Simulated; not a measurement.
The same group exchange along the group F, Cl, Br.

Calculated with an electronic-structure code (gas phase, PBE0-D4/def2-TZVP geometries, no zero-point term in ΔE). CCSD(T)/CBS is the MP2 limit (def2-TZVPP, def2-QZVPP) plus CCSD(T) − MP2 in def2-TZVPP, frozen cores. This one scheme is used for every species. DFT in def2-TZVPP. For Br outer-core shells are correlated without core-valence functions, which leaves a few kJ/mol of doubt a bond. Scalar relativity is left out up to krypton. One conformer a species, not always the lowest.

```json
{"reaction": "`CO[Si](C)(N)F` + `C#CC#C` → `CO[SiH](N)F` + `C#CC#CC`", "PBE0-D4 (kJ/mol)": "20", "PBE-D4 (kJ/mol)": "19", "r2SCAN-D4 (kJ/mol)": "23", "CCSD(T)/CBS(def2) (kJ/mol)": "27"}
{"reaction": "`CO[Si](C)(N)Cl` + `C#CC#C` → `CO[SiH](N)Cl` + `C#CC#CC`", "PBE0-D4 (kJ/mol)": "23", "PBE-D4 (kJ/mol)": "21", "r2SCAN-D4 (kJ/mol)": "25", "CCSD(T)/CBS(def2) (kJ/mol)": "31"}
{"reaction": "`CO[Si](C)(N)Br` + `C#CC#C` → `CO[SiH](N)Br` + `C#CC#CC`", "PBE0-D4 (kJ/mol)": "23", "PBE-D4 (kJ/mol)": "22", "r2SCAN-D4 (kJ/mol)": "26", "CCSD(T)/CBS(def2) (kJ/mol)": "32"}
```

Largest T1 diagnostic: 0.014, for `C#CC#C`.

Wall time of a run on species here: CCSD(T)/def2-QZVPP single point, 1.9 min. It ran on 4 threads of Arm Neoverse V1. Shared host; development build.
